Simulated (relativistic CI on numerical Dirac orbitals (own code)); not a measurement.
**Inner-shell lines of Th LV**

Method of calculation: Dirac-Coulomb-Breit CI, KLI orbitals optimised for each configuration, QED by a radiative potential, unscaled Slater integrals (own radial code, finite nucleus).

CI space (outside the closed core [Ar] 4s2 4p6): 3d10, 3d9 4f, 3d9 5p, 3d9 5f. Levels of other configurations are missing.

The table holds the strongest lines. The upper levels have an inner-shell vacancy. Auger decay, open to those above the ionisation limit, is not computed, and radiative decays to configurations outside the model are missing too. Absolute energies can be off by a few tenths of a per cent, so close lines can change order. LS names give the leading component, which can be well under half, for lower levels too. Brackets number the levels in order of energy.

| E (eV) | Upper | Lower | A (s⁻¹) | gA (s⁻¹) |
| --- | --- | --- | --- | --- |
| 3323.9 | 3d9 4f 3P°_1 [3] | 3d10 1S_0 [1] | 1.06e+11 | 3.19e+11 |
| 3374.1 | 3d9 4f 3D°_1 [13] | 3d10 1S_0 [1] | 5.16e+14 | 1.55e+15 |
| 3523.0 | 3d9 4f 1P°_1 [21] | 3d10 1S_0 [1] | 8.15e+14 | 2.45e+15 |
| 4175.0 | 3d9 5p 1P°_1 [26] | 3d10 1S_0 [1] | 7.40e+12 | 2.22e+13 |
| 4221.8 | 3d9 5p 3D°_1 [29] | 3d10 1S_0 [1] | 7.62e+12 | 2.29e+13 |
| 4340.3 | 3d9 5p 3P°_1 [31] | 3d10 1S_0 [1] | 1.02e+12 | 3.05e+12 |
| 4416.6 | 3d9 5f 3P°_1 [35] | 3d10 1S_0 [1] | 1.14e+11 | 3.42e+11 |
| 4439.4 | 3d9 5f 1P°_1 [45] | 3d10 1S_0 [1] | 2.99e+14 | 8.96e+14 |
| 4594.5 | 3d9 5f 1P°_1 [52] | 3d10 1S_0 [1] | 2.86e+14 | 8.57e+14 |

Cost: the calculation behind this took 0.44 s on one thread (processor not recorded).
